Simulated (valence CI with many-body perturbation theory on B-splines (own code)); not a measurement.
Level structure of Cm LVIII

Method: configuration interaction combined with many-body perturbation theory (CI+MBPT): three valence electrons over a frozen Dirac-Fock core [Kr], a basis of 7 s, 7 p, 8 d, 6 f, 4 g, 1 h functions for each j, with the one-electron correlation potential Σ1 (screened to all orders), the two-electron term Σ2, the three-electron term Σ3, Breit, model QED; selected single and double excitations, second order for the rest, scaled by the run's own slope (own B-spline code, finite nucleus).

No measured spectrum was set against this ion. As an estimate, large intervals hold to a few tenths of a per cent, small ones and those within an open d or f shell to about a per cent. Excitations out of the core, of the other parity, are not computed and may begin above about 196 eV (a cautious bound); beyond it only levels of the ground parity were kept, without lifetimes.

Levels 1 to 19 of 19, with energies above the lowest level, (4d3/2^3) J=3/2. "Leading %" is the weight of the configuration and term that name the level; weights of strongly mixed levels are sums over their largest components and can fall short. In the jj column 3d3/2^4 stands for four electrons in 3d with j = 3/2. Lifetimes count E1, E2, E3, M1 and M2 decay at the calculated energies, and are blank where another channel may lead or the interval is too uncertain; long ones can be off by a factor of two.

```csv
No.,Configuration,Term,J,E (cm⁻¹),Leading %,Second component,g,Lifetime,Leading jj
1,4d³,²D,3/2,0,42,39 % 4d³ ⁴F,0.753,,4d3/2^3 (100 %)
2,4d³,⁴F,5/2,551780,79,19 % 4d³ ²D,1.060,274 ns,4d3/2^2 4d5/2 (100 %)
3,4d³,⁴P,3/2,576420,38,34 % 4d³ ⁴F,1.154,353 ns,4d3/2^2 4d5/2 (100 %)
4,4d³,²H,9/2,599560,50,40 % 4d³ ²G,1.024,,4d3/2^2 4d5/2 (100 %)
5,4d³,²G,7/2,601440,51,26 % 4d³ ⁴F,1.030,205 μs,4d3/2^2 4d5/2 (99 %)
6,4d³,⁴P,1/2,602220,56,44 % 4d³ ²P,1.777,949 ns,4d3/2^2 4d5/2 (100 %)
7,4d³,²D,5/2,711490,51,25 % 4d³ ²F,1.204,4.00 μs,4d3/2^2 4d5/2 (99 %)
8,4d³,⁴F,7/2,1143200,72,26 % 4d³ ²G,1.138,162 ns,4d3/2 4d5/2^2 (100 %)
9,4d³,⁴F,9/2,1168200,48,40 % 4d³ ²H,1.129,274 ns,4d3/2 4d5/2^2 (99 %)
10,4d³,⁴P,3/2,1186800,40,36 % 4d³ ²D,1.096,149 ns,4d3/2 4d5/2^2 (100 %)
11,4d³,²P,1/2,1201100,56,44 % 4d³ ⁴P,1.544,220 ns,4d3/2 4d5/2^2 (100 %)
12,4d³,⁴P,5/2,1202100,48,31 % 4d³ ²D,1.332,256 ns,4d3/2 4d5/2^2 (99 %)
13,4d³,²H,11/2,1211200,100,,1.082,723 ns,4d3/2 4d5/2^2 (100 %)
14,4d³,²F,7/2,1248600,74,24 % 4d³ ²G,1.076,569 ns,4d3/2 4d5/2^2 (100 %)
15,4d³,²F,5/2,1249900,45,42 % 4d³ ²D,1.073,441 ns,4d3/2 4d5/2^2 (99 %)
16,4d³,²D,3/2,1342400,84,12 % 4d³ ²P,0.850,336 ns,4d3/2 4d5/2^2 (99 %)
17,4d³,²G,9/2,1759600,47,42 % 4d³ ⁴F,1.175,,4d5/2^3 (100 %)
18,4d³,²P,3/2,1817800,45,36 % 4d³ ²D,1.169,,4d5/2^3 (99 %)
19,4d³,²D,5/2,1863200,57,21 % 4d³ ²F,1.176,,4d5/2^3 (99 %)
```

The ionisation energy to 4d² ³F2 of the next ion comes out as 3595.2 eV (NIST: 3593 ± 6 eV (theoretical)). All 19 levels together are meant to be complete up to 1578300 cm⁻¹.

Time and hardware: the calculation behind this took 38 s on one thread of Intel Xeon at 2.3 GHz. The host was shared, so the time is rough.
